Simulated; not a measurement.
`OB[NH][AlH2]` + `N[Si]1(Cl)CO1` → `[AlH2][NH][Si]1(Cl)CO1` + `NBO`  (ligand exchange at the Al–N bond)

Gas-phase electronic energies from the program, PBE0-D4/def2-TZVP geometries. CCSD(T)/CBS is the MP2 limit (def2-TZVPP, def2-QZVPP) plus CCSD(T) − MP2 in def2-TZVPP, frozen cores. This one scheme is used for every species. DFT in def2-TZVPP. Each species was taken in one conformer, which may not be the lowest.

| level | ΔE (kcal/mol) | difference from CCSD(T)/CBS |
| --- | --- | --- |
| PBE-D4 | -5.0 | -0.1 |
| r2SCAN-D4 | -4.8 | 0.1 |
| ωB97M-V | -5.0 | -0.1 |
| B2PLYP | -4.8 | 0.1 |
| r2SCAN | -4.7 | 0.2 |
| HF/def2-TZVPP | -4.6 | 0.3 |
| CCSD/def2-TZVPP | -5.0 | -0.1 |
| SCS-MP2/def2-QZVPP | -5.0 | -0.1 |
| MP2/CBS(def2) | -5.1 | -0.2 |
| CCSD/CBS(def2) | -4.8 | 0.1 |
| CCSD(T)/CBS | -4.9 | 0 |

Largest T1 diagnostic among the species: 0.012.

CCSD(T)/CBS has its own doubt, a few kJ/mol and more with outer-core shells, so smaller differences from it don't rank the levels.

Wall times of runs on species here: PBE0-D4/def2-TZVP vibrational analysis (2 runs), 62 s to 1.8 min each. They ran on 2 threads of Arm Neoverse V2 (where recorded). Some shared hosts; development build.
